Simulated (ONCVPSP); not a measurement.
Transferability test, ONCV potential for astatine

* Element: astatine (At)
* Generator: ONCVPSP 4.0.1
* Type: optimised norm-conserving Vanderbilt (ONCV)
* Functional: BLYP
* Relativity: fully relativistic
* Frozen core: [Kr] 4d10 4f14
* Valence charge: 25
* Reference configuration: 5s2 5p6 5d10 6s2 6p4.5 (charge +0.5)
* Partial waves: 5s+6s: rc 1.30 bohr, ncon 3, nbas 7, qcut 9.1 1/bohr, 2 projectors; 5p+6p: rc 1.25 bohr, ncon 4, nbas 7, qcut 11.3 1/bohr, 2 projectors; 5d: rc 1.20 bohr, ncon 5, nbas 8, qcut 7.9 1/bohr, 2 projectors, debl 0.7 Ha
* Local potential: polynomial inside 1.00 bohr (lpopt 3, dvloc0 1 Ha)
* Core correction: none

Open shells are filled in proportion to 2j + 1.

In the d channel the program set the typed energies aside and used -1.539, 0.250 Ha (j = l + 1/2; the other j can differ).

Energies are relative to the spin-unpolarised reference configuration 5s2 5p6 5d10 6s2 6p4.5; without spin polarisation the order of configurations can differ from experiment.

Q: Give the all-electron excitation energy and the error of the potential for: 5s2 5p6 5d10 6s2 6p5; 5s2 5p6 5d10 6s2 6p4; 5s2 5p6 5d10 6s2 6p3; 5s2 5p6 5d9 6s2 6p5.

A:

| valence configuration | charge | ΔE all-electron (eV) | error AE − PS (meV) |
| --- | --- | --- | --- |
| 5s2 5p6 5d10 6s2 6p5 | 0 | -4.297 | -0.4 |
| 5s2 5p6 5d10 6s2 6p4 | +1 | 6.252 | +0.5 |
| 5s2 5p6 5d10 6s2 6p3 | +2 | 25.058 | +1.6 |
| 5s2 5p6 5d9 6s2 6p5 | +1 | 41.572 | +5.1 |

Levels in the configuration 5s2 5p6 5d9 6s2 6p5:

```json
{"level": "5s j=1/2", "all-electron (eV)": "-200.710", "pseudo (eV)": "-200.701"}
{"level": "5p j=3/2", "all-electron (eV)": "-123.079", "pseudo (eV)": "-123.066"}
{"level": "5p j=1/2", "all-electron (eV)": "-153.310", "pseudo (eV)": "-153.291"}
{"level": "5d j=5/2", "all-electron (eV)": "-51.271", "pseudo (eV)": "-51.260"}
{"level": "5d j=3/2", "all-electron (eV)": "-55.345", "pseudo (eV)": "-55.330"}
{"level": "6s j=1/2", "all-electron (eV)": "-29.714", "pseudo (eV)": "-29.711"}
{"level": "6p j=3/2", "all-electron (eV)": "-14.560", "pseudo (eV)": "-14.560"}
{"level": "6p j=1/2", "all-electron (eV)": "-18.307", "pseudo (eV)": "-18.305"}
```

Cost: the ONCVPSP run behind this took 5 s of wall time on one thread (processor not recorded).
